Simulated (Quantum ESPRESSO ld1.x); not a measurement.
The numbers below are computed, except where a source is named.
Problem. The mean radii <r> (bohr) of the occupied orbitals of an atom or ion are listed with their occupations. Code: ld1.x of Quantum ESPRESSO 7.5. Model: scalar-relativistic Kohn-Sham, revPBE, spin-unpolarised, spherical densities, point nucleus.

orbital  occ.      <r>
1s          2  0.01236
2s          2  0.05189
2p          6  0.04935
3s          2   0.1333
3p          6   0.1388
3d         10   0.1265
4s          2   0.2734
4p          6   0.2914
4d         10   0.2920
4f          1   0.2690

Name the element and its charge.

Solution. Z = 98, californium, charge +51: Cf51+ in [Kr] 4d10 4f1. The 1s radius gives Z: for a bare nucleus <r> = (2 gamma + 1)/(2Z) with gamma = sqrt(1 - (Z/c)^2), 0.01223 bohr for Z = 98, and screening makes it slightly larger (0.01236 here). The occupations add up to 47, and the charge is Z minus that.

The calculation behind this took 0.84 s on one thread of Intel Xeon at 2.6 GHz. The host was shared, so the time is rough.
